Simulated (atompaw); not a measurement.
PBE PAW (atompaw) dataset for lawrencium (Lr), scalar-relativistic all-electron reference.

atompaw 4.2.0.5 was run on this input:

```
Lr 103
GGA-PBE scalarrelativistic loggrid 2001 logderivrange -3 5 201
7 7 6 5 0 0
7 1 0
6 2 0
0 0 0
c
c
c
c
c
c
v
c
c
c
c
c
v
c
c
c
v
c
v
3
3.00 2.40 2.15 1.95
y
-0.15
n
y
0.3
n
y
0.35
n
y
-0.6
n
modrrkj vanderbiltortho sinc
bessel
3.00
3.00
3.00
3.00
3.00
3.00
1.65
1.65
PWSCFOUT
UPFDX 0.0125d0 UPFXMIN -7.d0 UPFZMESH 103.d0
END
```

Command:

```bash
atompaw < Lr.input > Lr.log
```

Resulting log (summary file):

```
[... start of the log left out ...]
         rc =    3.0152662950901190
        irc =         1532
   rc_shape =    2.4109046296309753
    rc_vloc =    2.1557926569850996
    rc_core =    1.9548139799662394
   Vloc: truncated form - Vps(r)=A.sin(qr)/r for r<rc
   Projector type: modified RKKJ projectors + Vanderbilt ortho.
   Sinc^2 compensation charge shape zeroed at   2.4109E+00

 Number of basis functions     8
 No.   n  nodes  l      Energy         Cp coeff         Occ
  1    7    6    0   -0.8431887E+00 -0.5838203E+00  0.2000000E+01
  2  999    7    0   -0.1500000E+00  0.1345398E+01  0.0000000E+00
  3    7    5    1   -0.4369018E+00 -0.1286955E+02  0.0000000E+00
  4  999    6    1    0.3000000E+00  0.1922407E+01  0.0000000E+00
  5    6    3    2   -0.5895505E+00  0.2539807E+02  0.0000000E+00
  6  999    4    2    0.3500000E+00  0.7147683E+00  0.0000000E+00
  7    5    1    3   -0.1449154E+01  0.5739934E+01  0.1400000E+02
  8  999    2    3   -0.6000000E+00  0.4947828E+02  0.0000000E+00

 Eigenvalues of overlap operator (in the basis of projectors):
    1       -1.93830629E+00
    2       -7.26369867E-01
    3        2.09107818E-01
    4        2.62576730E+00
    5        5.39774305E+00
    6        1.66763534E+01
    7        1.72870729E+01
    8        1.03390620E+03

The overlap operator has at least one negative eigenvalue!
It might be not positive definite...
Program is stopping.
This probably means that your projectors are too similar
or that your PAW basis is incomplete.
Advice: try to change your input parameters (f.i. : reference energies).
```

The run stopped because the overlap operator built from these waves and projectors is not positive definite.

The run took about 85 s on one core of a shared server CPU.
